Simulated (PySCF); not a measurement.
Molecule: `InChI=1S/C5H11As/c1-5-3-2-4-6-5/h5-6H,2-4H2,1H3/t5-/m1/s1`.

Bonds (- single, = double, # triple, : aromatic): C1-C2, C2-C3, C3-C4, C4-C5, C5-As6, As6-C2. C1 carries H7, H8, H9; C2 carries H10; C3 carries H11, H12; C4 carries H13, H14; C5 carries H15, H16; As6 carries H17. Stereochemistry as in C[C@@H]1CCC[AsH]1. H11, H14, H15 are cis to C1 on the ring; H12, H13, H16 are trans to C1 on the ring.

Frames of a GFN2-xTB Langevin trajectory at 400 K; GIAO PBE0/pcSseg-1 shieldings in PySCF, gas phase, non-relativistic; equivalent atoms averaged within each frame.

Scale: ¹³C (σref 186.93), ¹H (σref 31.72) against TMS; AsH3 for ⁷⁵As (σref 1988.70) (reference shieldings calculated alike). The references are static minima.

Problem. How do the shifts (ppm) fluctuate along the trajectory?

Solution. 
```tsv
time (fs)	C3	C4	C2	C5	C1	As6	H17	H14	H12	H10
optimised geometry	44.4	38.9	37.0	29.1	24.3	504	3.57	2.29	2.27	2.59
250	49.7	41.6	32.0	30.5	27.4	623	4.14	3.64	3.30	2.72
425	52.5	37.6	27.0	30.4	22.3	769	5.87	1.92	3.78	1.79
625	47.1	41.3	51.9	25.8	31.0	639	3.28	3.56	2.59	2.92
800	40.4	32.6	48.3	19.5	21.1	531	4.26	2.36	1.71	3.44
1000	38.5	34.3	34.8	28.7	32.0	460	3.77	2.47	2.25	2.04
mean of frames	45.6	37.5	38.8	27.0	26.8	604	4.26	2.79	2.73	2.58
standard deviation	6.0	4.1	10.8	4.6	5.0	117	0.97	0.77	0.82	0.67
```

5 frames give an uncertainty of the mean of about the standard deviation over 2.2 at best, since frames this close in time may not be independent; classical motion lacks zero-point vibration, and the reference would need the same averaging.

Timing: 6 timed runs behind this (PBE0/pcSseg-1 NMR shielding; inputs of 17 atoms) took 35 to 86 s of wall time each (median 70 s), on one thread of Arm Neoverse V1 or Intel Xeon at 2.5 GHz. The hosts were shared, so the times are rough.
